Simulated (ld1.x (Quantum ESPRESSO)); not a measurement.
# Sm: PAW pseudisation with LDA (PZ), scalar-relativistic reference atom.

Input for ld1.x (Quantum ESPRESSO) 7.5:

```
&input
   title='Sm', zed=62., rel=1, dft='PZ', iswitch=3,
   config='[Xe] 4f6 5d0 6s2 6p0',
   nld=4, rlderiv=4.90, eminld=-2.0, emaxld=5.0, deld=0.02
 /
 &inputp
   pseudotype=3, lpaw=.true., tm=.true., lloc=-2, rcloc=3.00,
   nlcc=.true., new_core_ps=.true., rcore=0.95,
   which_augfun='PSQ', rmatch_augfun=0.55,
   file_pseudopw='Sm.UPF', file_wfcaegen='ae.wfc', file_wfcncgen='nc.wfc', file_beta='beta', file_chi='chi', file_wfcusgen='us.wfc'
 /
8
6S  1  0   2.00   0.00  3.85  4.50  0.0
6S  1  0   0.00   0.45  3.85  4.50  0.0
6P  2  1   0.00   0.00  3.70  4.35  0.0
6P  2  1   0.00   0.45  3.70  4.35  0.0
5D  3  2   0.00   0.00  2.30  2.75  0.0
5D  3  2   0.00   1.15  2.30  2.75  0.0
4F  4  3   6.00   0.00  0.70  0.95  0.0
4F  4  3   0.00   0.10  0.70  0.95  0.0
 &test
   configts(1)='4f6 5d0 6s2 6p0'
 /
```

Command:

```bash
ld1.x < Sm.in > Sm.out
```

Output (shortened: banner, matrices, multipoles, cross overlaps and the repeated all-electron block are left out):

```
[... start of the log left out ...]
     s(5D/5D) =  1.000000  <r> =   3.2911  <r2> =   13.5808  r(max) =   2.1932
     s(6S/6S) =  1.000000  <r> =   4.2594  <r2> =   20.6277  r(max) =   3.6160
     s(6P/6P) =  1.000000  <r> =   5.9537  <r2> =   40.7071  r(max) =   4.9425

     ------------------------ End of All-electron run ------------------------

     --------------------- Generating PAW atomic setup --------------------

      Generating local potential from pseudized AE potential:
      Matching radius rcloc =   3.0000
      Enforcing V''(0)=0 (lloc=-2)

      Local pseudo, rcloc= 2.998 Estimated cut-off energy=     3.64 Ry

      Computing core charge for nlcc:

       r > 0.96 : true rho core
      Core charge pseudized with two Bessel functions
      Integrated core pseudo-charge :  27.57
      Wfc-us  6S rcutus= 4.472  Estimated cut-off energy=     6.34 Ry
      Wfc-us  6S rcutus= 4.472  Estimated cut-off energy=     4.57 Ry
      Wfc-us  6P rcutus= 4.362  Estimated cut-off energy=     3.83 Ry
      Wfc-us  6P rcutus= 4.362  Estimated cut-off energy=     4.83 Ry
      Wfc-us  5D rcutus= 2.781  Estimated cut-off energy=    14.59 Ry
      Wfc-us  5D rcutus= 2.781  Estimated cut-off energy=    23.30 Ry
      Wfc-us  4F rcutus= 0.949  Estimated cut-off energy=   172.66 Ry
      Wfc-us  4F rcutus= 0.949  Estimated cut-off energy=   173.86 Ry

     Required augmentation: PSQ   radius:    0.550000

 %%%%%%%%%%%%%%%%%%%%%%%%%%%%%%%%%%%%%%%%%%%%%%%%%%%%%%%%%%%%%%%%%%%%%%%%%%%%%%
     Error in routine find_q (1):
     too many iterations
 %%%%%%%%%%%%%%%%%%%%%%%%%%%%%%%%%%%%%%%%%%%%%%%%%%%%%%%%%%%%%%%%%%%%%%%%%%%%%%

     stopping ...
```

The run stopped because no Bessel wave vectors were found for the pseudised augmentation function at its matching radius.

The run took about 0.21 s on one core of a shared server CPU.
